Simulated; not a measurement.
Reactions of C3H10ClGaOSi (`C[CH](C)[Ga]([Cl])[O][SiH3]`).

Computed with an electronic-structure code on PBE0-D4/def2-TZVP structures; ΔE is electronic, products minus reactants. CCSD(T)/CBS adds triple-zeta CCSD(T) − MP2 to the extrapolated MP2 energy (def2 sets, frozen cores). This one scheme is used for every species, atoms too. DFT in def2-TZVPP. No spin–orbit coupling; open shells (•) take unrestricted orbitals. Spin–orbit coupling would lower the free atoms: a little for C, Cl, O, Si; clearly for Ga. def2 core potentials past Kr. For Ga, In outer-core shells are correlated without core-valence functions, so the limit isn't a true one: a few kJ/mol of doubt a bond, and 10 to 20 or more in all where bonds break to atoms. Scalar relativity is left out up to krypton. One conformer a species, not always the lowest.

| reaction | PBE-D4 (kJ/mol) | CCSD(T)/CBS(def2) (kJ/mol) |
| --- | --- | --- |
| `C[CH](C)[Ga]([Cl])[O][SiH3]` + CH₄ → `C[CH](C)[Ga]([CH3])[Cl]` + silanol | 89 | 94 |
| `C[CH](C)[Ga]([Cl])[O][SiH3]` + HCl → `[SiH3][O][Ga]([Cl])[Cl]` + propane | -106 | -108 |
| `C[CH](C)[Ga]([Cl])[O][SiH3]` + `BO` → `B[O][Ga]([Cl])[O][SiH3]` + propane | -36 | -44 |
| `C[CH](C)[Ga]([Cl])[O][SiH3]` + NH₃ → `[NH2][Ga]([Cl])[O][SiH3]` + propane | -38 | -44 |
| `C[CH](C)[Ga]([Cl])[O][SiH3]` + `BOCO` → `B[O][Ga]([Cl])[O][SiH3]` + `CC(C)CO` | -55 | -70 |
| `C[CH](C)[Ga]([Cl])[O][SiH3]` + H₂O → `[OH][Ga]([Cl])[O][SiH3]` + propane | -51 | -52 |
| `C[CH](C)[Ga]([Cl])[O][SiH3]` → 3 C• + Cl• + Ga• + 10 H• + O• + Si• | 6245 | 6215 |
| `C[CH](C)[Ga]([Cl])[O][SiH3]` + `C[CH2][In]([NH2])[Cl]` → `[NH2][Ga]([Cl])[O][SiH3]` + `C[CH2][In]([Cl])[CH](C)C` | -1 | -5 |

Largest T1 diagnostic: 0.014, for `BO`.

Wall-clock times of runs on species here (2 to 19 atoms): PBE-D4/def2-TZVPP single point (17 runs), 0.25 to 18 s each on 2 to 4 threads, plus one NVIDIA H100 GPU for 5 of the runs; PBE0-D4/def2-TZVP vibrational analysis (12 runs), 0.8 s to 2.7 min each on 2 to 4 threads, plus one NVIDIA H100 GPU for 3 of the runs. They ran on various AMD EPYC, Arm Neoverse and Intel Xeon processors (where recorded). Some hosts and some GPUs were shared, so the times are rough. The program was a development build.
